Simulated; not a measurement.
All-electron atom: Og in [Rn] 5f14 6d10 7s2 7p4 7d2 (a chosen configuration; the ground configuration is not known). Method: scalar-relativistic Kohn-Sham, LDA (Slater exchange, Perdew-Wang correlation), spin-polarised, spherical densities, finite nucleus; open shells are filled with parallel spins first (spin-orbit coupling, left out, can overturn this in heavy ions); Fermi nuclear charge, rms radius 6.14 fm (estimated from 0.836 A^(1/3) + 0.57 fm); computed with a radial shooting solver on a logarithmic mesh with Libxc functionals.

Normalised radial functions P(r) = r R(r), r in bohr:

```
   r/bohr * 7d down (the largest magnitude, 0.393, reaches the edge; | marks zero)
 0.001702                             *
 0.002885                             *
 0.004853                             *
 0.008162                             *
  0.01373                             *
  0.02309                             |*
  0.03884                             | *
  0.06534                             |  *
   0.1099                             *
   0.1848                         *   |
   0.3109                             | *
    0.523                             |   *
   0.8797                    *        |
     1.48                          *  |
    2.489                             |                 *
    4.186                             |                          *
    7.041                             |                      *
    11.84                             |          *
    19.92                             | *
```

7d down (empty): eigenvalue -0.503 eV, 4 radial nodes at r = 0.110, 0.276, 0.621, 1.58 bohr, <r> = 6.51 bohr, 90 % of the charge inside 10.7 bohr.

Time and hardware: the calculation behind this took 0.4 s of wall time on one thread (processor not recorded).
